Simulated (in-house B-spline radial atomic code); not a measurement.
Po⁵⁺. Computed with a B-spline radial atomic code. Model: all-electron spherical atom, spin shells full or empty, radial basis limit, no spin-orbit coupling, Breit or QED, empty-state partial waves extrapolated as (l+1/2)^-4, RPA, G0W0 and static COHSEX of the highest shell as one setting changes (uncorrelated shells keep exact exchange).

In a row where one electron alone is correlated, RPA and GW hold only self-correlation.

Without the two-electron picture change, core correlation of heavy ions comes too large.

Given: element Po; charge 5; filled core Xe; hamiltonian one-electron scalar X2C; mean-field start LDA VWN5; highest l of empty states 9; nuclear rms radius 5.5628 fm; highest mean-field shell 6s up.

Shell: 4f 7 7, 5d 5 5, 6s 1 0 (electrons up and down).

```csv
lowest nl shells left uncorrelated,RPA correlation energy (hartree),G0W0 level (eV),G0W0 minus most complete (meV),COHSEX level (eV)
0,-7.2224,-71.958,0,-73.874
1,-6.9684,-71.958,0.2,-73.874
2,-6.7504,-71.959,-1.2,-73.877
3,?,?,?,?
4,-5.9184,-71.964,-5.8,-73.888
5,-5.2904,-71.962,-3.7,-73.886
6,-4.2445,-71.947,11,-73.861
7,-4.0538,-71.979,-20.6,-73.931
8,?,?,?,?
9,-2.5063,-71.937,20.7,-73.874
10,-1.1275,-71.749,208.8,-73.586
11,-0.99356,-71.803,155,-73.691
12,-0.59706,-71.722,236.2,-73.57
13,-0.016176,-70.28,1677.8,-71.181
```

Q: What follows for lowest nl shells left uncorrelated = 3?

A: RPA correlation energy -6.1209 hartree; G0W0 level -71.958 eV; G0W0 minus most complete 0.4 meV; COHSEX level -73.873 eV.

Q: What follows for lowest nl shells left uncorrelated = 8?

A: RPA correlation energy -3.4797 hartree; G0W0 level -71.98 eV; G0W0 minus most complete -21.8 meV; COHSEX level -73.94 eV.

Cost: 14 timed runs behind this took 1.3 to 14 s of wall time each (median 7.7 s), on one thread of Arm Neoverse V1. The hosts were shared with other jobs, which can slow a run.
